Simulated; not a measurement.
Lr LXXVI, configuration [Ar] 3d10.

Method: scalar-relativistic Kohn-Sham, LDA (Slater exchange, VWN5 correlation), spin-polarised, spherical densities, finite nucleus; Fermi nuclear charge, rms radius 5.95 fm (estimated from 0.836 A^(1/3) + 0.57 fm); computed with a radial shooting solver on a logarithmic mesh with Libxc functionals.

Energy parts (eV):
part                       energy
total                  -867435.84
kinetic                1108926.07
electron-nucleus      -2081527.30
Hartree                 114756.68
exchange-correlation     -9591.30

Orbitals (lengths in bohr, moments of r in powers of bohr; <r^-3> diverges for s and p1/2):
| orbital | occ. | eigenvalue (eV) | <r^-3> | <r> |
|---|---|---|---|---|
| 1s | 2 | -159056.3 | - | 0.01143 |
| 2s | 2 | -35360.80 | - | 0.04782 |
| 2p | 6 | -29125.98 | 78590 | 0.04618 |
| 3s | 2 | -12859.34 | - | 0.1218 |
| 3p | 6 | -11139.90 | 21040 | 0.1276 |
| 3d | 10 | -9969.925 | 2096 | 0.1161 |
| 4s | 0 | -6466.163 | - | 0.2383 |
| 4p | 0 | -5811.528 | 7948 | 0.2521 |

The highest occupied level is 3d at -9969.9 eV. For comparison, the ionisation energy in NIST's Atomic Spectra Database is 9920 eV (theoretical). In exact Kohn-Sham theory the highest level is minus the ionisation energy, but local and semilocal functionals leave it too shallow, through self-interaction and a potential that decays too fast; potentials with the right tail come closer. The density falls to 0.001 e/bohr^3 at r = 0.45 bohr.

Beside tabulated values, note that scalar-relativistic runs lack spin-orbit coupling.

The calculation behind this needed 0.2 s (wall time) on one thread (processor not recorded).
